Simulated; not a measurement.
Cost and result for the atomization energy of C₂H₄ClFSi, SMILES `F/C(Cl)=C\[SiH3]` (9 atoms, 8 bonds).

| atom | x (Å) | y (Å) | z (Å) |
| --- | --- | --- | --- |
| F1 | 0.519 | -0.252 | -1.954 |
| C2 | 0.621 | -1.002 | -0.864 |
| Cl3 | 1.353 | -2.506 | -1.219 |
| C4 | 0.195 | -0.594 | 0.318 |
| Si5 | -0.593 | 1.074 | 0.580 |
| H6 | 0.326 | -1.283 | 1.143 |
| H7 | -0.980 | 1.171 | 2.009 |
| H8 | 0.360 | 2.166 | 0.256 |
| H9 | -1.802 | 1.227 | -0.269 |

The species carries charge 0 and has multiplicity 1. All single points use the PBE0-D4/def2-TZVP geometry. Program: an electronic-structure code. All runs use 4 threads of an Arm Neoverse V2 on a shared host. Times are those of one run each, without the atoms' runs, and a repeat can differ threefold. Electronic energies, without spin–orbit coupling; frozen cores. CCSD(T)/CBS adds CCSD(T) − MP2 in def2-TZVPP to the MP2 limit, and its time is that of the two runs behind it. T1 = 0.012. B3LYP takes the VWN-RPA correlation (the form of Gaussian; ORCA's B3LYP/G).

CCSD(T)/CBS is a level of theory with its own doubt, some kJ/mol a heavy atom from the limit and from the frozen cores, so smaller differences don't rank the functionals.

| level | functions | wall time |
| --- | --- | --- |
| PBE-D4/def2-TZVPP (with forces) | 233 | 1.8 s |
| PBE0-D4/def2-TZVPP | 233 | 2.1 s |
| B3LYP-D4/def2-TZVPP (with forces) | 233 | 3.2 s |
| r2SCAN-D4/def2-TZVPP (with forces) | 233 | 3.4 s |
| B2PLYP/def2-TZVPP | 233 | 4.1 s |
| ωB97X-V/def2-TZVPP | 233 | 5.5 s |
| ωB97M-V/def2-TZVPP (with forces) | 233 | 8 s |
| MP2/def2-QZVPP | 431 | 14 s |
| CCSD(T)/def2-TZVPP | 233 | 78 s |
| CCSD(T)/CBS(def2) | – | 92 s |

Task: What atomization energy does each give, and how far from CCSD(T)/CBS? (An estimate is asked.)

Result: the program gave:
```csv
level,atomization (kJ/mol),difference from CCSD(T)/CBS,per bond
PBE-D4/def2-TZVPP (with forces),3283.3,92.3,11.5
PBE0-D4/def2-TZVPP,3210.6,19.6,2.4
B3LYP-D4/def2-TZVPP (with forces),3187.8,-3.2,-0.4
r2SCAN-D4/def2-TZVPP (with forces),3217.9,26.9,3.4
B2PLYP/def2-TZVPP,3155.1,-35.9,-4.5
ωB97X-V/def2-TZVPP,3210.0,19.0,2.4
ωB97M-V/def2-TZVPP (with forces),3208.8,17.8,2.2
MP2/def2-QZVPP,3227.8,36.8,4.6
CCSD(T)/def2-TZVPP,3104.0,-87.0,-10.9
CCSD(T)/CBS(def2),3191.0,0.0,0.0
```

From PBE to PBE0 (25 % exact exchange), in def2-TZVPP and without D4, the atomization energy moves by −69.7 kJ/mol: exact exchange takes away binding that semilocal exchange gives to molecules. In def2-TZVPP, CCSD(T) changes the Hartree–Fock value by +806.5 kJ/mol (the triples alone add +59.5 kJ/mol) and MP2 changes it by +878.7 kJ/mol; breaking electron pairs costs correlation energy, which Hartree–Fock lacks. The D4 term adds +32.0 kJ/mol with B3LYP and +16.7 kJ/mol with PBE0; it sums over pairs of atoms, weighted by their polarisabilities, and B3LYP, whose exchange is more repulsive, gets the larger term.
